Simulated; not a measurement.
**Molecular dynamics of BF₃H₂S**

Input file:

```yaml
crystal:
  periodic: [false, false, false]
  atoms:
    - { symbol: B, position_ang: [0.079811, -0.329815, -0.059157] }
    - { symbol: F, position_ang: [-0.171994, 0.004616, 1.521649] }
    - { symbol: F, position_ang: [1.215326, 0.29182, -0.412225] }
    - { symbol: F, position_ang: [-1.064742, -0.057988, -0.709052] }
    - { symbol: S, position_ang: [0.350471, -2.253711, 0.380886] }
    - { symbol: H, position_ang: [-0.962458, -2.563177, 0.232895] }
    - { symbol: H, position_ang: [0.026085, -1.121244, 1.582205] }
basis:
  gaussian: { orbitals: cc-pVDZ }
hamiltonian:
  xc: r2scan
md:
  timestep: 0.5
  n_steps: 200
  ensemble: nve
  temperature: 100.0
  initial_velocities: maxwell_boltzmann
  seed: 9974
```

Command:

```bash
$ dft run input.yaml --threads 2 --pin off --max-ram 3072MiB --backend cpu --events-out ev --progress --plain --runs-dir out
```

It starts at the highest image of a converged band, a first-order saddle point between two minima.

Output, in part (one step line in 3, the closing report, with atoms numbered from 0):

```
md step     0: t =     0.00 fs  T =   100.0 K  F+E_penalty+E_count = -19694.46076981 eV  E_kin = 0.064630 eV  conserved = -19694.39613981 eV  (27 SCF iters)
md step     3: t =     1.50 fs  T =    93.2 K  F+E_penalty+E_count = -19694.45630400 eV  E_kin = 0.060207 eV  conserved = -19694.39609688 eV  (31 SCF iters)
md step     6: t =     3.00 fs  T =    80.6 K  F+E_penalty+E_count = -19694.44813673 eV  E_kin = 0.052095 eV  conserved = -19694.39604210 eV  (30 SCF iters)
md step     9: t =     4.50 fs  T =    72.7 K  F+E_penalty+E_count = -19694.44302480 eV  E_kin = 0.046965 eV  conserved = -19694.39605996 eV  (29 SCF iters)
md step    12: t =     6.00 fs  T =    67.3 K  F+E_penalty+E_count = -19694.43957349 eV  E_kin = 0.043500 eV  conserved = -19694.39607387 eV  (29 SCF iters)
md step    15: t =     7.50 fs  T =    62.6 K  F+E_penalty+E_count = -19694.43650317 eV  E_kin = 0.040474 eV  conserved = -19694.39602954 eV  (29 SCF iters)
md step    18: t =     9.00 fs  T =    66.9 K  F+E_penalty+E_count = -19694.43926173 eV  E_kin = 0.043266 eV  conserved = -19694.39599548 eV  (28 SCF iters)
md step    21: t =    10.50 fs  T =    86.7 K  F+E_penalty+E_count = -19694.45208857 eV  E_kin = 0.056065 eV  conserved = -19694.39602311 eV  (29 SCF iters)
md step    24: t =    12.00 fs  T =   117.0 K  F+E_penalty+E_count = -19694.47168712 eV  E_kin = 0.075628 eV  conserved = -19694.39605960 eV  (30 SCF iters)
md step    27: t =    13.50 fs  T =   151.7 K  F+E_penalty+E_count = -19694.49409599 eV  E_kin = 0.098075 eV  conserved = -19694.39602143 eV  (29 SCF iters)
md step    30: t =    15.00 fs  T =   199.2 K  F+E_penalty+E_count = -19694.52471040 eV  E_kin = 0.128755 eV  conserved = -19694.39595539 eV  (29 SCF iters)
md step    33: t =    16.50 fs  T =   273.0 K  F+E_penalty+E_count = -19694.57240699 eV  E_kin = 0.176421 eV  conserved = -19694.39598629 eV  (29 SCF iters)
md step    36: t =    18.00 fs  T =   370.8 K  F+E_penalty+E_count = -19694.63568297 eV  E_kin = 0.239619 eV  conserved = -19694.39606362 eV  (28 SCF iters)
md step    39: t =    19.50 fs  T =   484.9 K  F+E_penalty+E_count = -19694.70939772 eV  E_kin = 0.313382 eV  conserved = -19694.39601602 eV  (28 SCF iters)
md step    42: t =    21.00 fs  T =   631.2 K  F+E_penalty+E_count = -19694.80386611 eV  E_kin = 0.407975 eV  conserved = -19694.39589093 eV  (29 SCF iters)
md step    45: t =    22.50 fs  T =   832.6 K  F+E_penalty+E_count = -19694.93416633 eV  E_kin = 0.538080 eV  conserved = -19694.39608661 eV  (28 SCF iters)
md step    48: t =    24.00 fs  T =  1050.9 K  F+E_penalty+E_count = -19695.07573815 eV  E_kin = 0.679196 eV  conserved = -19694.39654207 eV  (27 SCF iters)
md step    51: t =    25.50 fs  T =  1206.0 K  F+E_penalty+E_count = -19695.17617799 eV  E_kin = 0.779456 eV  conserved = -19694.39672156 eV  (25 SCF iters)
md step    54: t =    27.00 fs  T =  1271.4 K  F+E_penalty+E_count = -19695.21832991 eV  E_kin = 0.821721 eV  conserved = -19694.39660914 eV  (26 SCF iters)
md step    57: t =    28.50 fs  T =  1279.1 K  F+E_penalty+E_count = -19695.22313745 eV  E_kin = 0.826651 eV  conserved = -19694.39648692 eV  (25 SCF iters)
md step    60: t =    30.00 fs  T =  1263.2 K  F+E_penalty+E_count = -19695.21278101 eV  E_kin = 0.816403 eV  conserved = -19694.39637844 eV  (26 SCF iters)
md step    63: t =    31.50 fs  T =  1247.2 K  F+E_penalty+E_count = -19695.20227857 eV  E_kin = 0.806074 eV  conserved = -19694.39620439 eV  (26 SCF iters)
md step    66: t =    33.00 fs  T =  1257.7 K  F+E_penalty+E_count = -19695.20891536 eV  E_kin = 0.812883 eV  conserved = -19694.39603256 eV  (27 SCF iters)
md step    69: t =    34.50 fs  T =  1314.6 K  F+E_penalty+E_count = -19695.24570090 eV  E_kin = 0.849597 eV  conserved = -19694.39610407 eV  (28 SCF iters)
md step    72: t =    36.00 fs  T =  1391.0 K  F+E_penalty+E_count = -19695.29545828 eV  E_kin = 0.898988 eV  conserved = -19694.39647022 eV  (28 SCF iters)
md step    75: t =    37.50 fs  T =  1414.9 K  F+E_penalty+E_count = -19695.31111420 eV  E_kin = 0.914472 eV  conserved = -19694.39664226 eV  (28 SCF iters)
md step    78: t =    39.00 fs  T =  1356.5 K  F+E_penalty+E_count = -19695.27309734 eV  E_kin = 0.876724 eV  conserved = -19694.39637344 eV  (27 SCF iters)
md step    81: t =    40.50 fs  T =  1269.6 K  F+E_penalty+E_count = -19695.21658404 eV  E_kin = 0.820530 eV  conserved = -19694.39605373 eV  (28 SCF iters)
md step    84: t =    42.00 fs  T =  1219.5 K  F+E_penalty+E_count = -19695.18412459 eV  E_kin = 0.788134 eV  conserved = -19694.39599098 eV  (29 SCF iters)
md step    87: t =    43.50 fs  T =  1220.6 K  F+E_penalty+E_count = -19695.18494106 eV  E_kin = 0.788860 eV  conserved = -19694.39608156 eV  (28 SCF iters)
md step    90: t =    45.00 fs  T =  1253.7 K  F+E_penalty+E_count = -19695.20634326 eV  E_kin = 0.810237 eV  conserved = -19694.39610588 eV  (27 SCF iters)
md step    93: t =    46.50 fs  T =  1308.4 K  F+E_penalty+E_count = -19695.24170050 eV  E_kin = 0.845595 eV  conserved = -19694.39610553 eV  (28 SCF iters)
md step    96: t =    48.00 fs  T =  1375.8 K  F+E_penalty+E_count = -19695.28549859 eV  E_kin = 0.889154 eV  conserved = -19694.39634418 eV  (28 SCF iters)
md step    99: t =    49.50 fs  T =  1408.8 K  F+E_penalty+E_count = -19695.30710589 eV  E_kin = 0.910522 eV  conserved = -19694.39658382 eV  (27 SCF iters)
md step   102: t =    51.00 fs  T =  1366.9 K  F+E_penalty+E_count = -19695.27985200 eV  E_kin = 0.883423 eV  conserved = -19694.39642877 eV  (27 SCF iters)
md step   105: t =    52.50 fs  T =  1283.9 K  F+E_penalty+E_count = -19695.22584083 eV  E_kin = 0.829756 eV  conserved = -19694.39608494 eV  (27 SCF iters)
md step   108: t =    54.00 fs  T =  1231.1 K  F+E_penalty+E_count = -19695.19155126 eV  E_kin = 0.795631 eV  conserved = -19694.39591981 eV  (28 SCF iters)
md step   111: t =    55.50 fs  T =  1244.6 K  F+E_penalty+E_count = -19695.20035389 eV  E_kin = 0.804364 eV  conserved = -19694.39598977 eV  (28 SCF iters)
md step   114: t =    57.00 fs  T =  1310.6 K  F+E_penalty+E_count = -19695.24319665 eV  E_kin = 0.847063 eV  conserved = -19694.39613407 eV  (28 SCF iters)
md step   117: t =    58.50 fs  T =  1398.0 K  F+E_penalty+E_count = -19695.29978232 eV  E_kin = 0.903555 eV  conserved = -19694.39622725 eV  (25 SCF iters)
md step   120: t =    60.00 fs  T =  1480.3 K  F+E_penalty+E_count = -19695.35312861 eV  E_kin = 0.956703 eV  conserved = -19694.39642571 eV  (27 SCF iters)
md step   123: t =    61.50 fs  T =  1513.9 K  F+E_penalty+E_count = -19695.37508846 eV  E_kin = 0.978454 eV  conserved = -19694.39663462 eV  (26 SCF iters)
md step   126: t =    63.00 fs  T =  1462.9 K  F+E_penalty+E_count = -19695.34189606 eV  E_kin = 0.945448 eV  conserved = -19694.39644830 eV  (26 SCF iters)
md step   129: t =    64.50 fs  T =  1366.5 K  F+E_penalty+E_count = -19695.27918978 eV  E_kin = 0.883150 eV  conserved = -19694.39603943 eV  (26 SCF iters)
md step   132: t =    66.00 fs  T =  1307.6 K  F+E_penalty+E_count = -19695.24094632 eV  E_kin = 0.845088 eV  conserved = -19694.39585873 eV  (27 SCF iters)
md step   135: t =    67.50 fs  T =  1326.0 K  F+E_penalty+E_count = -19695.25295022 eV  E_kin = 0.856984 eV  conserved = -19694.39596581 eV  (27 SCF iters)
md step   138: t =    69.00 fs  T =  1401.1 K  F+E_penalty+E_count = -19695.30171871 eV  E_kin = 0.905557 eV  conserved = -19694.39616176 eV  (25 SCF iters)
md step   141: t =    70.50 fs  T =  1491.6 K  F+E_penalty+E_count = -19695.36033425 eV  E_kin = 0.964041 eV  conserved = -19694.39629303 eV  (26 SCF iters)
md step   144: t =    72.00 fs  T =  1564.4 K  F+E_penalty+E_count = -19695.40756273 eV  E_kin = 1.011079 eV  conserved = -19694.39648412 eV  (26 SCF iters)
md step   147: t =    73.50 fs  T =  1578.1 K  F+E_penalty+E_count = -19695.41663134 eV  E_kin = 1.019955 eV  conserved = -19694.39667675 eV  (27 SCF iters)
md step   150: t =    75.00 fs  T =  1502.2 K  F+E_penalty+E_count = -19695.36729046 eV  E_kin = 0.970856 eV  conserved = -19694.39643486 eV  (28 SCF iters)
md step   153: t =    76.50 fs  T =  1389.1 K  F+E_penalty+E_count = -19695.29367815 eV  E_kin = 0.897758 eV  conserved = -19694.39592038 eV  (27 SCF iters)
md step   156: t =    78.00 fs  T =  1341.2 K  F+E_penalty+E_count = -19695.26254681 eV  E_kin = 0.866795 eV  conserved = -19694.39575183 eV  (28 SCF iters)
md step   159: t =    79.50 fs  T =  1394.0 K  F+E_penalty+E_count = -19695.29696462 eV  E_kin = 0.900912 eV  conserved = -19694.39605275 eV  (28 SCF iters)
md step   162: t =    81.00 fs  T =  1488.1 K  F+E_penalty+E_count = -19695.35817912 eV  E_kin = 0.961760 eV  conserved = -19694.39641962 eV  (27 SCF iters)
md step   165: t =    82.50 fs  T =  1547.2 K  F+E_penalty+E_count = -19695.39645451 eV  E_kin = 0.999969 eV  conserved = -19694.39648565 eV  (27 SCF iters)
md step   168: t =    84.00 fs  T =  1549.8 K  F+E_penalty+E_count = -19695.39803433 eV  E_kin = 1.001653 eV  conserved = -19694.39638090 eV  (27 SCF iters)
md step   171: t =    85.50 fs  T =  1508.7 K  F+E_penalty+E_count = -19695.37146236 eV  E_kin = 0.975074 eV  conserved = -19694.39638854 eV  (28 SCF iters)
md step   174: t =    87.00 fs  T =  1426.6 K  F+E_penalty+E_count = -19695.31829159 eV  E_kin = 0.922024 eV  conserved = -19694.39626738 eV  (29 SCF iters)
md step   177: t =    88.50 fs  T =  1332.6 K  F+E_penalty+E_count = -19695.25723275 eV  E_kin = 0.861277 eV  conserved = -19694.39595544 eV  (28 SCF iters)
md step   180: t =    90.00 fs  T =  1288.7 K  F+E_penalty+E_count = -19695.22872683 eV  E_kin = 0.832896 eV  conserved = -19694.39583128 eV  (26 SCF iters)
md step   183: t =    91.50 fs  T =  1321.2 K  F+E_penalty+E_count = -19695.24988468 eV  E_kin = 0.853887 eV  conserved = -19694.39599718 eV  (27 SCF iters)
md step   186: t =    93.00 fs  T =  1397.2 K  F+E_penalty+E_count = -19695.29925861 eV  E_kin = 0.903021 eV  conserved = -19694.39623717 eV  (28 SCF iters)
md step   189: t =    94.50 fs  T =  1466.6 K  F+E_penalty+E_count = -19695.34420023 eV  E_kin = 0.947853 eV  conserved = -19694.39634679 eV  (27 SCF iters)
md step   192: t =    96.00 fs  T =  1503.5 K  F+E_penalty+E_count = -19695.36806613 eV  E_kin = 0.971690 eV  conserved = -19694.39637622 eV  (27 SCF iters)
md step   195: t =    97.50 fs  T =  1498.2 K  F+E_penalty+E_count = -19695.36475647 eV  E_kin = 0.968270 eV  conserved = -19694.39648664 eV  (27 SCF iters)
md step   198: t =    99.00 fs  T =  1436.3 K  F+E_penalty+E_count = -19695.32467623 eV  E_kin = 0.928296 eV  conserved = -19694.39638065 eV  (28 SCF iters)
md step   200: t =   100.00 fs  T =  1375.4 K  F+E_penalty+E_count = -19695.28501504 eV  E_kin = 0.888906 eV  conserved = -19694.39610865 eV  (26 SCF iters)
Total energy: -19695.28502446 eV, -723.7883747052 hartree
Atom 0 at    -0.014361     0.549522     0.186586 Å, force     0.259095    -2.281399    -3.003240 eV/Å
Atom 1 at    -0.271828     1.106340     1.297614 Å, force    -0.391745     1.371025     2.341452 eV/Å
Atom 2 at     1.246835     0.512264    -0.298237 Å, force    -1.213116     0.098944     0.215618 eV/Å
Atom 3 at    -1.043262    -0.068303    -0.472565 Å, force     1.349462     0.755152     0.418387 eV/Å
Atom 4 at     0.359904    -3.209662     0.311077 Å, force     0.578877    -0.144400     0.064384 eV/Å
Atom 5 at    -0.610082    -3.509251    -0.559375 Å, force    -0.405877    -0.030691    -0.282560 eV/Å
Atom 6 at     1.266515    -3.926118    -0.423733 Å, force    -0.176695     0.231370     0.245961 eV/Å
Dipole moment:     0.001449    -0.131457    -0.187421 e Å
```

The run went to its last step. The conserved energy stayed within 0.084 meV per atom of its start (net change 0.0044 meV per atom), so the integration is sound. The kinetic energy rose, since the run started high on the potential surface and went downhill. It ends in pieces (BF3 + H2S), so much of that is their flight and rotation, not heat. A run of 0.1 ps of so small a system gives no equilibrium averages. The orbitals stay closed-shell, which can raise the energy where a bond breaks towards radicals; this wasn't checked here.

Between its relaxed ends the band would form B1–S5, F2–H7 and break B1–F2, S5–H7. These pairs go: B1–S5 1.99 → 3.78 Å, F2–H7 1.14 → 5.54 Å, B1–F2 1.64 → 1.27 Å, S5–H7 1.68 → 1.37 Å. In the last frame they stand as before the step (other bonds may differ from the relaxed reactants and products). It ends as BF3 + H2S. Pairs count as bonded within 1.25 times the sum of covalent radii (0.12 Å more for H–H).

Last frame:

```xyz
7
Properties=species:S:1:pos:R:3
B -0.014 0.549 0.187
F -0.272 1.106 1.298
F 1.247 0.512 -0.298
F -1.043 -0.068 -0.473
S 0.360 -3.210 0.311
H -0.610 -3.509 -0.559
H 1.266 -3.926 -0.424
```

Run time: 10 min on 2 threads of Intel(R) Xeon(R) Platinum 8259CL CPU @ 2.50GHz (Skylake/Cascade Lake), on a shared host, peak memory 0.18 GiB.
